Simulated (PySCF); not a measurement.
C10H12Si, SMILES `C=C/C=C(/[SiH3])c1ccccc1` (C–C–C–C torsion -180°, Si–C–C–C torsion -89°), neutral singlet in the gas phase. 

Cartesian coordinates (Å):
```xyz
23

C     -2.8540    -2.3003    -0.7166
C     -1.8067    -1.4992    -0.4583
C     -1.9132    -0.0517    -0.3325
C     -0.8851     0.7923    -0.0734
Si    -1.1589     2.6460     0.0633
C      0.5133     0.3074     0.1182
C      1.3957     0.2163    -0.9713
C      2.7095    -0.2216    -0.7890
C      3.1647    -0.5686     0.4860
C      2.2974    -0.4750     1.5780
C      0.9834    -0.0375     1.3965
H     -3.8622    -1.8941    -0.8479
H     -2.7390    -3.3833    -0.8047
H     -0.8097    -1.9332    -0.3315
H     -2.9197     0.3643    -0.4634
H     -0.3366     3.3685    -0.9527
H     -0.7423     3.1341     1.4119
H     -2.6022     2.9582    -0.1534
H      1.0406     0.4877    -1.9683
H      3.3809    -0.2924    -1.6484
H      4.1928    -0.9098     0.6285
H      2.6452    -0.7447     2.5783
H      0.3060     0.0357     2.2507
```
Charge 0, spin multiplicity 1.

All levels are single points at this geometry (B3LYP-D3(BJ)/def2-SVP); Pople sets use spherical d functions. Orbital energies aren't observables, and empty levels follow the basis.

HF/3-21G in PySCF gives gap (eV) = 11.48.

Q: Estimate the gap (eV) from each of these levels: B3LYP-D3(BJ)/def2-TZVP in PySCF; BP86/6-31G* in PySCF; M06-2X/6-31G* in PySCF; PBE/6-31G* in PySCF; HF/6-31G* in PySCF.

A: 
| level | gap (eV) |
|---|---|
| B3LYP-D3(BJ)/def2-TZVP in PySCF | 5.11 |
| BP86/6-31G* in PySCF | 3.72 |
| M06-2X/6-31G* in PySCF | 7.55 |
| PBE/6-31G* in PySCF | 3.72 |
| HF/6-31G* in PySCF | 11.42 |
